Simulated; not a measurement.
The numbers below are computed, except where a source is named.
Question: The mean radii <r> (bohr) of the occupied orbitals of an atom or ion are listed with their occupations. Code: a radial shooting solver on a logarithmic mesh with Libxc functionals. Model: Dirac Kohn-Sham, PBE, spin-unpolarised, spherical densities, finite nucleus; Fermi nuclear charge, rms radius of each element as measured or else 0.836 A^(1/3) + 0.57 fm.

orbital  occ.      <r>
1s1/2       2  0.01528
2s1/2       2  0.06275
2p1/2       2  0.05120
2p3/2       4  0.06015
3s1/2       2   0.1522

Name the element and its charge. Open shells, if any, fill j = l - 1/2 first.

Answer: Z = 85, astatine, charge +73: At73+ in [Ne] 3s2. The 1s radius gives Z: for a bare nucleus <r> = (2 gamma + 1)/(2Z) with gamma = sqrt(1 - (Z/c)^2), 0.01511 bohr for Z = 85, and screening makes it slightly larger (0.01528 here). The occupations add up to 12, and the charge is Z minus that.

Cost: the run behind this took 0.03 s of wall time on one thread (processor not recorded).
